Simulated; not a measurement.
Values are calculated unless marked as measured or tabulated.
Mc XI, configuration [Hg] 5f14 6p5 6d6 (not the ground configuration).

Code: a radial shooting solver on a logarithmic mesh with Libxc functionals. Model: scalar-relativistic Kohn-Sham, PBE, spin-polarised, spherical densities, finite nucleus; open shells are filled with parallel spins first (spin-orbit coupling, left out, can overturn this in heavy ions); Fermi nuclear charge, rms radius 6.1 fm (estimated from 0.836 A^(1/3) + 0.57 fm).

Energy parts (hartree):
total: -50397.9873
kinetic: 68400.4558
electron-nucleus: -135244.7751
Hartree: 17159.4391
exchange-correlation: -713.1072

Orbitals (lengths in bohr, moments of r in powers of bohr; r(max) is where P^2 peaks):
orbital  occ.  eigenvalue (hartree)    r(max)
1s up       1             -7607.337  0.004877
1s down     1             -7607.333  0.004877
2s up       1             -1574.580   0.03246
2s down     1             -1574.567   0.03246
2p up       3             -1160.222   0.03070
2p down     3             -1160.208   0.03070
3s up       1             -429.0357   0.09458
3s down     1             -429.0285   0.09458
3p up       3             -318.9378    0.1042
3p down     3             -318.9307    0.1042
3d up       5             -255.8735   0.08664
3d down     5             -255.8632   0.08664
4s up       1             -128.3211    0.2100
4s down     1             -128.3084    0.2100
4p up       3             -92.74336    0.2376
4p down     3             -92.73198    0.2376
4d up       5             -68.78018    0.2407
4d down     5             -68.76702    0.2407
4f up       7             -47.04826    0.2023
4f down     7             -47.03561    0.2023
5s up       1             -38.34690    0.4170
5s down     1             -38.31928    0.4170
5p up       3             -26.41224    0.4816
5p down     3             -26.38805    0.4817
5d up       5             -17.57684    0.5284
5d down     5             -17.55090    0.5285
6s up       1             -11.85617    0.8144
6s down     1             -11.75862    0.8114
5f up       7              -9.54503    0.5752
5f down     7              -9.50222    0.5748
6p up       3              -8.40368    0.9813
6p down     2              -8.24880    0.9758
6d up       5              -5.75324     1.179
6d down     1              -5.58013     1.176

The highest occupied level is 6d down at -151.84 eV. The density falls to 0.001 e/bohr^3 at r = 2.63 bohr. The electron density at the nucleus is 5.384e+07 e/bohr^3 (large components only). Summed over all electrons, <r^2> = 33.19 bohr^2, which gives a Langevin (diamagnetic) susceptibility term of -26.3 x 10^-6 cm^3/mol. Spin moment in Bohr magnetons: 5.

The run behind this needed 0.28 s of wall time on one thread (processor not recorded).
